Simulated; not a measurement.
The numbers below are computed, except where a source is named.
Species: the einsteinium ion Es21+. Configuration: [Xe] 4f14 5d10. Level of theory: Dirac Kohn-Sham, XLYP, spin-unpolarised, spherical densities, finite nucleus; Fermi nuclear charge, rms radius 5.85 fm (estimated from 0.836 A^(1/3) + 0.57 fm) (a radial shooting solver on a logarithmic mesh with Libxc functionals).

Unscreened Slater integrals over Kohn-Sham orbitals (eV). Large and small components are both included.

integral,value
"F0(5d5/2,5d5/2)",34.419
"F2(5d5/2,5d5/2)",18.312
"F4(5d5/2,5d5/2)",12.632
"F0(5d5/2,5d3/2)",34.890
"F2(5d5/2,5d3/2)",18.527
"G2(5d5/2,5d3/2)",18.447
"G4(5d5/2,5d3/2)",12.728
"F0(5d5/2,5p3/2)",35.840
"F2(5d5/2,5p3/2)",19.016
"G1(5d5/2,5p3/2)",24.039
"G3(5d5/2,5p3/2)",15.312
"F0(5d5/2,5p1/2)",37.449
"G3(5d5/2,5p1/2)",14.006
"F0(5d3/2,5d3/2)",35.391
"F2(5d3/2,5d3/2)",18.800
"F0(5d3/2,5p3/2)",36.395
"F2(5d3/2,5p3/2)",19.388
"G1(5d3/2,5p3/2)",24.618
"G3(5d3/2,5p3/2)",15.707
"F0(5d3/2,5p1/2)",38.123
"G1(5d3/2,5p1/2)",23.458
"F0(5p3/2,5p3/2)",37.522
"F2(5p3/2,5p3/2)",20.221
"F0(5p3/2,5p1/2)",39.468
"G2(5p3/2,5p1/2)",19.613
"F0(5p1/2,5p1/2)",41.964

The run behind this needed 0.17 s of wall time on one thread (processor not recorded).
